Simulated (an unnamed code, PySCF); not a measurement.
Se(Et)(GeH3) (C2H8GeSe), SMILES [GeH3][Se]CC. Atoms are numbered in the order given.

```xyz
12

Se     0.4962     0.4277     0.8304
C      1.7911    -0.6649    -0.1729
C      2.0228    -0.2168    -1.6004
H      1.4590    -1.7123    -0.1181
H      2.7115    -0.5858     0.4250
H      2.3465     0.8336    -1.6414
H      1.1102    -0.3076    -2.2095
H      2.8015    -0.8363    -2.0751
Ge    -1.4407    -0.2602    -0.3054
H     -1.4410    -1.7983    -0.4085
H     -2.6299     0.2288     0.5361
H     -1.5316     0.3367    -1.7235
```
Charge 0, spin multiplicity 1.

The structure is a stationary point at PBE0-D3(BJ)/def2-SVP. The structure was generated by enumeration, and PubChem lists no compound with its InChIKey, so it may never have been made. The values are those of a single conformer.

Two levels are set side by side: PBE-D3(BJ)/def2-SVP (unnamed code) and PBE0-D3(BJ)/def2-SVP (unnamed code). Each level has its own optimised geometry; the coordinates shown are those of the second. Frequencies come from the Hessian of PySCF at each geometry. Differences are taken from unrounded values.

| quantity | PBE0-D3(BJ) |
|---|---|
| mean bond length (Å) | 1.450 |
| bond Se1–C2 (Å) | 1.969 |
| bond Se1–Ge9 (Å) | 2.348 |
| bond C2–C3 (Å) | 1.514 |
| bond C2–H4 (Å) | 1.100 |
| bond C2–H5 (Å) | 1.100 |
| bond C3–H6 (Å) | 1.100 |
| bond C3–H7 (Å) | 1.101 |
| bond C3–H8 (Å) | 1.103 |
| bond Ge9–H10 (Å) | 1.542 |
| bond Ge9–H11 (Å) | 1.537 |
| bond Ge9–H12 (Å) | 1.541 |
| highest harmonic wavenumber (cm⁻¹) | 3167 |
| mean harmonic wavenumber (cm⁻¹) | 1317 |
| zero-point energy (kcal/mol) | 56.50 |

Task: What does PBE-D3(BJ) give, and how far is it from PBE0-D3(BJ)? (Estimate from the structure and the level; the computed values follow.)

Result: 
```tsv
quantity	PBE-D3(BJ)	PBE-D3(BJ) minus PBE0-D3(BJ)
mean bond length (Å)	1.462	0.012
bond Se1–C2 (Å)	1.991	0.022
bond Se1–Ge9 (Å)	2.368	0.020
bond C2–C3 (Å)	1.521	0.008
bond C2–H4 (Å)	1.108	0.008
bond C2–H5 (Å)	1.109	0.008
bond C3–H6 (Å)	1.108	0.008
bond C3–H7 (Å)	1.109	0.008
bond C3–H8 (Å)	1.111	0.009
bond Ge9–H10 (Å)	1.554	0.013
bond Ge9–H11 (Å)	1.549	0.012
bond Ge9–H12 (Å)	1.554	0.013
highest harmonic wavenumber (cm⁻¹)	3076	-91
mean harmonic wavenumber (cm⁻¹)	1272	-45
zero-point energy (kcal/mol)	54.56	-1.94
```

Exact exchange shortens and stiffens bonds; PBE has none. Differences between two approximate levels are no errors against the true value.
